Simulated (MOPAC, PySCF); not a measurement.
C2H5BO, SMILES `C(B)(=O)C`, neutral singlet in the gas phase.

Cartesian coordinates (Å):
```xyz
9

B      1.5644     0.1790     0.0274
C      0.0515     0.1513    -0.1780
C     -1.3060    -0.3104     0.1741
O      0.3316     0.9452    -1.1076
H      2.0301     0.9974     0.7713
H      2.2392    -0.6262    -0.5526
H     -1.5087    -0.0474     1.2244
H     -2.0707     0.1217    -0.4850
H     -1.3313    -1.4105     0.1261
```
Charge 0, multiplicity 1.

All levels are single points at this geometry (PBE-D3(BJ)/def2-TZVP); Pople sets use spherical d functions. Orbital energies aren't observables, and empty levels follow the basis.

B3LYP/6-31G* in PySCF gives dipole (D) = 3.04.

Question: Estimate the dipole (D) from each of these levels: PBE-D3(BJ)/def2-TZVP in PySCF; B3LYP/3-21G in PySCF; B3LYP/6-311+G** in PySCF; PBE/6-31G* in PySCF; SVWN5/6-31G* in PySCF; HF/STO-3G in PySCF; AM1 in MOPAC; PM7 in MOPAC.

Answer: 
| level | dipole (D) |
|---|---|
| PBE-D3(BJ)/def2-TZVP in PySCF | 3.04 |
| B3LYP/3-21G in PySCF | 3.13 |
| B3LYP/6-311+G** in PySCF | 3.13 |
| PBE/6-31G* in PySCF | 3.00 |
| SVWN5/6-31G* in PySCF | 3.08 |
| HF/STO-3G in PySCF | 2.24 |
| AM1 in MOPAC | 2.43 |
| PM7 in MOPAC | 2.98 |
